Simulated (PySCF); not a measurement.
# Computed properties of In(Cl)3(NH3) (Cl3H3InN), SMILES N.[Cl][In]([Cl])[Cl] (of its parts, which are bonded in the computed structure), neutral, multiplicity 1

In(Cl)3(NH3) (Cl₃H₃InN), SMILES N.[Cl][In]([Cl])[Cl] (of its parts, which are bonded in the computed structure), neutral, multiplicity 1. Geometry optimised at B3LYP-D3(BJ)/def2-SVP. The structure was generated by enumeration; whether it is a known compound was not checked. The def2 effective core potentials stand for the cores of In; spin–orbit coupling is left out. One conformer was computed; it need not be the lowest. All values are computed for the isolated molecule unless a solvent is named; none is compared with measurement here.

**Structure.** The optimised structure has C3v symmetry. All 18 harmonic modes at B3LYP-D3(BJ)/def2-SVP (PySCF) are real, so it is a minimum.

**Vibrations.** The strongest infrared lines (harmonic, unscaled, degenerate partners summed) lie at 1162 cm⁻¹ (183 km/mol, H 83 %, N 17 %), 3578 cm⁻¹ (107 km/mol, H 92 %, N 8 %), 372 cm⁻¹ (104 km/mol, Cl 70 %, In 29 %). The softest mode is at 72 cm⁻¹ and the zero-point energy is 26.0 kcal/mol.

**Electronic structure.** HF/def2-TZVP (PySCF) places the frontier levels at -12.05 and 1.49 eV, a gap of 13.54 eV, and gives a dipole moment of 6.03 D and a mean polarisability of 73.2 bohr³. PBE/def2-TZVP (PySCF) at the same geometry gives -7.28 and -2.88 eV, so its gap is 9.14 eV narrower. An orbital gap is neither the optical nor the fundamental gap.

**Excitations.** TDA-ωB97X/def2-SVPD (PySCF) has S1 at 5.92 eV (209 nm, f = 0.000, dark); the most intense of the 10 singlets computed lies at 7.68 eV (f = 0.53). Strengths of degenerate partners are summed. T1 (TDA) is at 5.55 eV, 0.37 eV under S1. TDA-PBE/def2-SVPD (PySCF) puts S1 at 4.43 eV. No vertical singlet excitation falls in the visible range (under 3.1 eV).
